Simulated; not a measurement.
Reactions of C2H9AlSSi (`C[SiH2][CH2][AlH][SH]`).

Program: an electronic-structure code. Geometries: PBE0-D4/def2-TZVP. ΔE: electronic, gas phase. CCSD(T)/CBS adds triple-zeta CCSD(T) − MP2 to the extrapolated MP2 energy (def2 sets, frozen cores). This one scheme is used for every species, atoms too. Functionals use def2-TZVPP. Open shells (•) are unrestricted, without spin–orbit coupling. Spin–orbit coupling would lower the free atoms: a little for Al, C, S, Si. Elements past krypton have def2 core potentials. Bonds to As, Sb are less sure, by a few kJ/mol each and by 10 to 20 or more in all where they break to atoms, as the def2 sets lack core-valence functions. Scalar relativity is left out up to krypton. Each species was taken in one conformer, which may not be the lowest.

```tsv
reaction	CCSD(T)/CBS(def2) (kJ/mol)
`C[SiH2][CH2][AlH][SH]` + `CBS` → `CBS[SiH2]C` + `[CH3][AlH][SH]`	-46
`C[SiH2][CH2][AlH][SH]` → Al• + 2 C• + 9 H• + S• + Si•	4759
`C[SiH2][CH2][AlH][SH]` + `[SH][SbH2]` → `C[SiH2][S][SbH2]` + `[CH3][AlH][SH]`	-56
`C[SiH2][CH2][AlH][SH]` + `BC` → `[AlH2][SH]` + `CBC[SiH2]C`	?
`C[SiH2][CH2][AlH][SH]` + H–F → `[F][AlH][SH]` + `C[SiH2]C`	-168
`C[SiH2][CH2][AlH][SH]` + H₂ → `[CH3][AlH][SH]` + `C[SiH3]`	-6
`C[SiH2][CH2][AlH][SH]` + `C=N` → `C=[N][AlH][SH]` + `C[SiH2]C`	?
`C[SiH2][CH2][AlH][SH]` + `[SiH3][AsH2]` → `C[SiH2][SiH2][AsH2]` + `[CH3][AlH][SH]`	?
`C[SiH2][CH2][AlH][SH]` + `CNC` → `C[N](C)[AlH][SH]` + `C[SiH2]C`	-74
`C[SiH2][CH2][AlH][SH]` + PH₃ → `C[SiH2]P` + `[CH3][AlH][SH]`	-8
```

Problem. Fill in the missing values. (Best estimate.)

Solution. The program gave: `C[SiH2][CH2][AlH][SH]` + `BC` → `[AlH2][SH]` + `CBC[SiH2]C`: -8.2 kJ/mol; `C[SiH2][CH2][AlH][SH]` + `C=N` → `C=[N][AlH][SH]` + `C[SiH2]C`: -55.2 kJ/mol; `C[SiH2][CH2][AlH][SH]` + `[SiH3][AsH2]` → `C[SiH2][SiH2][AsH2]` + `[CH3][AlH][SH]`: +7.3 kJ/mol.

Largest T1 diagnostic: 0.018, for Al•.

Wall-clock times of runs on species here (2 to 16 atoms): PBE0-D4/def2-TZVPP single point (22 runs), 0.05 to 16 s each on 2 to 4 threads, plus one NVIDIA H100 GPU for one of the runs; PBE0-D4/def2-TZVP vibrational analysis (17 runs), 0.15 s to 4.5 min each on 2 to 4 threads. They ran on various AMD EPYC, Arm Neoverse and Intel Xeon processors (where recorded). Some hosts and some GPUs were shared, and the program was a development build.
